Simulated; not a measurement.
Species: the nobelium ion No27+. Configuration: [Xe] 4f14 5d7 (the NIST ground configuration).

All-electron calculation, scalar-relativistic Kohn-Sham, LB94 model potential, spin-polarised, spherical densities, finite nucleus; open shells are filled with parallel spins first (spin-orbit coupling, left out, can overturn this in heavy ions); Fermi nuclear charge, rms radius 5.9 fm (estimated from 0.836 A^(1/3) + 0.57 fm). Program: a radial shooting solver on a logarithmic mesh with Libxc functionals.

Energy parts (hartree):
part                   energy
kinetic            44972.0109
electron-nucleus  -91874.6334
Hartree            11184.9396
(The LB94 potential has no energy functional, so no total or exchange-correlation energy is given.)

Orbitals (lengths in bohr, moments of r in powers of bohr):
1s down: occ. 1; eigenvalue (hartree) -5554.265; <r> 0.01160; <r^2> 0.0001921; <r^4> 1.099e-07; <1/r> 150.0
1s up: occ. 1; eigenvalue (hartree) -5554.263; <r> 0.01160; <r^2> 0.0001921; <r^4> 1.099e-07; <1/r> 150.0
2s up: occ. 1; eigenvalue (hartree) -1105.343; <r> 0.04862; <r^2> 0.002828; <r^4> 0.00001422; <1/r> 35.44
2s down: occ. 1; eigenvalue (hartree) -1105.331; <r> 0.04862; <r^2> 0.002828; <r^4> 0.00001422; <1/r> 35.44
2p up: occ. 3; eigenvalue (hartree) -885.6572; <r> 0.04684; <r^2> 0.002697; <r^4> 0.00001463; <1/r> 27.67
2p down: occ. 3; eigenvalue (hartree) -885.6472; <r> 0.04684; <r^2> 0.002697; <r^4> 0.00001463; <1/r> 27.67
3s up: occ. 1; eigenvalue (hartree) -308.5086; <r> 0.1258; <r^2> 0.01817; <r^4> 0.0004991; <1/r> 12.90
3s down: occ. 1; eigenvalue (hartree) -308.4912; <r> 0.1258; <r^2> 0.01817; <r^4> 0.0004992; <1/r> 12.90
3p up: occ. 3; eigenvalue (hartree) -248.9203; <r> 0.1325; <r^2> 0.02041; <r^4> 0.0006512; <1/r> 10.77
3p down: occ. 3; eigenvalue (hartree) -248.9050; <r> 0.1325; <r^2> 0.02041; <r^4> 0.0006512; <1/r> 10.77
3d up: occ. 5; eigenvalue (hartree) -205.3080; <r> 0.1213; <r^2> 0.01717; <r^4> 0.0005109; <1/r> 9.856
3d down: occ. 5; eigenvalue (hartree) -205.2809; <r> 0.1213; <r^2> 0.01717; <r^4> 0.0005110; <1/r> 9.855
4s up: occ. 1; eigenvalue (hartree) -102.5765; <r> 0.2693; <r^2> 0.08181; <r^4> 0.009513; <1/r> 5.670
4s down: occ. 1; eigenvalue (hartree) -102.5432; <r> 0.2694; <r^2> 0.08186; <r^4> 0.009526; <1/r> 5.668
4p up: occ. 3; eigenvalue (hartree) -83.15944; <r> 0.2944; <r^2> 0.09824; <r^4> 0.01391; <1/r> 4.836
4p down: occ. 3; eigenvalue (hartree) -83.13649; <r> 0.2945; <r^2> 0.09833; <r^4> 0.01394; <1/r> 4.834
4d up: occ. 5; eigenvalue (hartree) -66.50301; <r> 0.3030; <r^2> 0.1053; <r^4> 0.01673; <1/r> 4.372
4d down: occ. 5; eigenvalue (hartree) -66.48463; <r> 0.3031; <r^2> 0.1054; <r^4> 0.01676; <1/r> 4.369
4f up: occ. 7; eigenvalue (hartree) -49.98135; <r> 0.2897; <r^2> 0.09694; <r^4> 0.01586; <1/r> 4.050
4f down: occ. 7; eigenvalue (hartree) -49.96670; <r> 0.2899; <r^2> 0.09702; <r^4> 0.01588; <1/r> 4.048
5s up: occ. 1; eigenvalue (hartree) -43.11242; <r> 0.5271; <r^2> 0.3100; <r^4> 0.1315; <1/r> 2.743
5s down: occ. 1; eigenvalue (hartree) -43.09756; <r> 0.5261; <r^2> 0.3089; <r^4> 0.1306; <1/r> 2.751
5p up: occ. 3; eigenvalue (hartree) -36.37006; <r> 0.5869; <r^2> 0.3849; <r^4> 0.2034; <1/r> 2.365
5p down: occ. 3; eigenvalue (hartree) -36.32208; <r> 0.5857; <r^2> 0.3835; <r^4> 0.2020; <1/r> 2.373
5d up: occ. 5; eigenvalue (hartree) -30.07045; <r> 0.6409; <r^2> 0.4615; <r^4> 0.2969; <1/r> 2.095
5d down: occ. 2; eigenvalue (hartree) -30.00196; <r> 0.6396; <r^2> 0.4598; <r^4> 0.2951; <1/r> 2.103

The highest occupied level is 5d down at -816.39 eV. Spin moment in Bohr magnetons: 3. The density falls to 0.001 e/bohr^3 at r = 1.52 bohr. The spin density at the nucleus is -97.3 e/bohr^3 (1s 4.3, 2s -46.8, 3s 50.1, 4s 39.5, 5s -144.3). The electron density at the nucleus is 1.64e+07 e/bohr^3 (large components only).

Run time: the run behind this took 0.41 s of wall time on one thread (processor not recorded).
